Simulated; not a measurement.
System: CH$_{3}$BCl$_{2}$, charge 0, singlet. CH3BCl2 (SMILES CB(Cl)Cl).
B3LYP-D3(BJ)/def2-TZVP minimum from the program:
```xyz
7

B     -0.2076     0.1919    -0.1689
Cl     1.4965     0.0990    -0.5961
Cl    -0.7515    -0.7272     1.2292
C     -1.2060     1.0205    -1.0233
H     -2.0604     1.3712    -0.4443
H     -1.6025     0.3647    -1.8085
H     -0.7277     1.8610    -1.5264
```
Charge 0, spin multiplicity 1.

Total energies in hartree. UHF or UKS for unpaired electrons; spin-orbit terms are left out. Correlated methods leave the cores frozen. No relativity. For partners of very few electrons the exact lower level stands in for a higher one.

| species | HF/cc-pV(T+d)Z | CCSD(T)/cc-pV(T+d)Z | HF/cc-pV(Q+d)Z | CCSD(T)/cc-pV(Q+d)Z | CCSD(T)/cc-pV(D+d)Z | CCSDT(Q)/cc-pV(D+d)Z |
|---|---|---|---|---|---|---|
| 1: CH3BCl2 (SMILES CB(Cl)Cl) | -983.45932 | -984.18891 | -983.47025 | -984.25425 | -983.97690 | -983.97900 |
| 2: B (doublet) | -24.53207 | -24.59810 | -24.53297 | -24.60084 | -24.58941 | -24.58977 |
| 3: Cl (doublet) | -459.48556 | -459.67356 | -459.48916 | -459.69449 | -459.60403 | -459.60445 |
| 4: C (triplet) | -37.69157 | -37.78076 | -37.69331 | -37.78654 | -37.76038 | -37.76071 |
| 5: H (doublet) | -0.49981 | -0.49981 | -0.49995 | -0.49995 | -0.49928 | -0.49928 |

### Question
Work out the atomisation energy (electronic, to ground-state atoms) in kcal/mol: take Hartree-Fock from cc-pV(Q+d)Z, extrapolate the CCSD(T) correlation energy as X^-3 (X = 3, 4), and add CCSDT(Q) - CCSD(T) in cc-pV(D+d)Z. 1 hartree = 627.51 kcal/mol.

### Answer

Species 1: correlation (64·(-0.78400) - 27·(-0.72959))/37 = -0.82370; step -0.00210; E1 = -983.47025 + (-0.82370) + (-0.00210) = -984.29605
Species 2: correlation (64·(-0.06787) - 27·(-0.06603))/37 = -0.06921; step -0.00036; E2 = -24.53297 + (-0.06921) + (-0.00036) = -24.60254
Species 3: correlation (64·(-0.20533) - 27·(-0.18800))/37 = -0.21798; step -0.00042; E3 = -459.48916 + (-0.21798) + (-0.00042) = -459.70756
Species 4: correlation (64·(-0.09323) - 27·(-0.08919))/37 = -0.09618; step -0.00033; E4 = -37.69331 + (-0.09618) + (-0.00033) = -37.78982
Species 5: correlation (64·(0.00000) - 27·(0.00000))/37 = 0.00000; step +0.00000; E5 = -0.49995 + (0.00000) + (+0.00000) = -0.49995
-1·E1 +1·E2 +2·E3 +1·E4 +3·E5 = 0.98872 hartree = 620.4 kcal/mol.
